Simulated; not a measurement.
Reactions of GeH8SSi2, SMILES `[SiH3][SiH2][S][GeH3]`.

Gas-phase electronic energies from the program, PBE0-D4/def2-TZVP geometries. CCSD(T)/CBS is the MP2 limit (def2-TZVPP, def2-QZVPP) plus CCSD(T) − MP2 in def2-TZVPP, frozen cores. This one scheme is used for every species. DFT in def2-TZVPP. For Ge, Mg, Se outer-core shells are correlated without core-valence functions, which leaves a few kJ/mol of doubt a bond. Scalar relativity is left out up to krypton. Each species was taken in one conformer, which may not be the lowest.

```json
{"reaction": "`[SiH3][SiH2][S][GeH3]` + `C=C[SiH2][SiH2]O` → `C=C[SiH2][GeH3]` + `O[SiH2]S[SiH2][SiH3]`", "B2PLYP (eV)": "-0.49", "CCSD/CBS(def2) (eV)": "-0.51", "MP2/CBS(def2) (eV)": "-0.56", "CCSD(T)/CBS(def2) (eV)": "-0.52"}
{"reaction": "`[SiH3][SiH2][S][GeH3]` + `N=C=O` → `O=C=[N][GeH3]` + `[SiH3][SiH2]S`", "B2PLYP (eV)": "0.05", "CCSD/CBS(def2) (eV)": "0.08", "MP2/CBS(def2) (eV)": "0.14", "CCSD(T)/CBS(def2) (eV)": "0.12"}
{"reaction": "`[SiH3][SiH2][S][GeH3]` + `O[SiH3]` → `[SiH3]O[SiH2][SiH3]` + `[SH][GeH3]`", "B2PLYP (eV)": "-0.41", "CCSD/CBS(def2) (eV)": "-0.38", "MP2/CBS(def2) (eV)": "-0.27", "CCSD(T)/CBS(def2) (eV)": "-0.33"}
{"reaction": "`[SiH3][SiH2][S][GeH3]` + `CCCl` → `C[CH](Cl)[GeH3]` + `[SiH3][SiH2]S`", "B2PLYP (eV)": "0.79", "CCSD/CBS(def2) (eV)": "0.76", "MP2/CBS(def2) (eV)": "0.77", "CCSD(T)/CBS(def2) (eV)": "0.75"}
{"reaction": "`[SiH3][SiH2][S][GeH3]` + `N[SiH2][SeH]` → `N[SiH2][Se][SiH3]` + `[SiH3][S][GeH3]`", "B2PLYP (eV)": "-0.66", "CCSD/CBS(def2) (eV)": "-0.68", "MP2/CBS(def2) (eV)": "-0.78", "CCSD(T)/CBS(def2) (eV)": "-0.67"}
{"reaction": "`[SiH3][SiH2][S][GeH3]` + `CNBF` → `C[N]([GeH3])BF` + `[SiH3][SiH2]S`", "B2PLYP (eV)": "0.52", "CCSD/CBS(def2) (eV)": "0.52", "MP2/CBS(def2) (eV)": "0.54", "CCSD(T)/CBS(def2) (eV)": "0.52"}
{"reaction": "`[SiH3][SiH2][S][GeH3]` + H–F → `F[SiH2][SiH3]` + `[SH][GeH3]`", "B2PLYP (eV)": "-0.71", "CCSD/CBS(def2) (eV)": "-0.59", "MP2/CBS(def2) (eV)": "-0.46", "CCSD(T)/CBS(def2) (eV)": "-0.53"}
{"reaction": "`[SiH3][SiH2][S][GeH3]` + `[Cl][GeH2][Cl]` → `[Cl][GeH]([Cl])[GeH3]` + `[SiH3][SiH2]S`", "B2PLYP (eV)": "0.13", "CCSD/CBS(def2) (eV)": "0.15", "MP2/CBS(def2) (eV)": "0.20", "CCSD(T)/CBS(def2) (eV)": "0.16"}
{"reaction": "`[SiH3][SiH2][S][GeH3]` + `OBF` → `FBO[SiH3]` + `[SiH3][S][GeH3]`", "B2PLYP (eV)": "-0.92", "CCSD/CBS(def2) (eV)": "-0.89", "MP2/CBS(def2) (eV)": "-0.91", "CCSD(T)/CBS(def2) (eV)": "-0.84"}
{"reaction": "`[SiH3][SiH2][S][GeH3]` + `[OH][MgH]` → `[MgH][O][SiH3]` + `[SiH3][S][GeH3]`", "B2PLYP (eV)": "-1.31", "CCSD/CBS(def2) (eV)": "-1.27", "MP2/CBS(def2) (eV)": "-1.28", "CCSD(T)/CBS(def2) (eV)": "-1.23"}
```

Largest T1 diagnostic: 0.018, for `N=C=O`.

Wall times of runs on species here (2 to 13 atoms): PBE0-D4/def2-TZVPP single point (25 runs), 0.15 to 6.5 s each on 2 to 4 threads; CCSD(T)/def2-QZVPP single point (6 runs), 0.75 to 80 s each on 2 to 4 threads, plus one NVIDIA H100 GPU for 2 of the runs; PBE0-D4/def2-TZVP relaxation (25 runs), 0.76 s to 3.1 min each on 2 to 4 threads; MP2/def2-QZVPP single point (19 runs), 4.3 to 38 s each on 2 to 4 threads; CCSD(T)/def2-TZVPP single point (25 runs), 0.25 s to 16 min each on 2 to 4 threads, plus one NVIDIA H100 GPU for 3 of the runs; PBE0-D4/def2-TZVP vibrational analysis (19 runs), 1.2 s to 2.8 min each on 2 to 4 threads. They ran on various AMD EPYC, Arm Neoverse and Intel Xeon processors (where recorded). Some hosts and some GPUs were shared with other jobs. The program was a development build.
